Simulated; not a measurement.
Consider the ligand exchange at the Si–C bond: `C[Si](O)(F)S` + H₂S → `O[Si](F)(S)S` + CH₄.

Calculated with an electronic-structure code (gas phase, PBE0-D4/def2-TZVP geometries, no zero-point term in ΔE). CBS: MP2 limit from def2 TZ/QZ plus the TZ coupled-cluster correction, frozen cores. This one scheme is used for every species. DFT in def2-TZVPP. HSE06 is defined as in plane-wave codes. Each species was taken in one conformer, which may not be the lowest.

Is it downhill or uphill in electronic energy at CCSD(T)/CBS, and by how much? (Estimate.)

The program gave: Downhill: ΔE = -59.6 kJ/mol.

What do these levels give: LDA (SPW92), r2SCAN, r2SCAN0, HSE06, CCSD/def2-SVP, CCSD/def2-TZVPP? (Estimate.)

Computed: LDA (SPW92) -59.4, r2SCAN -63.6, r2SCAN0 -62.2, HSE06 -61.3, CCSD/def2-SVP -52.8, CCSD/def2-TZVPP -55.0 kJ/mol.

Largest T1 diagnostic among the species: 0.012.

At CCSD(T), def2-SVP lies +5.6 kJ/mol from the extrapolated value and def2-TZVPP +2.6 kJ/mol. The D4 term adds −3.2 kJ/mol with B3LYP and −1.5 kJ/mol with PBE0; it sums over pairs of atoms, weighted by their polarisabilities, and B3LYP, whose exchange is more repulsive, gets the larger term. Leaving LDA and LC-ωPBE aside and taking each functional with its dispersion term where it has one, the values, not all of them listed here, spread over 8.0 kJ/mol, from revPBE-D4 to CAM-B3LYP-D4.

B3LYP here is the variant with VWN-RPA as its local correlation; programs differ in this.

Wall times of runs on species here (3 to 10 atoms): revPBE-D4/def2-TZVPP single point (4 runs), 0.15 to 1.9 s each; CCSD(T)/def2-TZVPP single point (4 runs), 0.3 s to 2.5 min each. They ran on 2 to 4 threads of Arm Neoverse V1 or Arm Neoverse V2 (where recorded). Some hosts were shared, so the times are rough. The program was a development build.
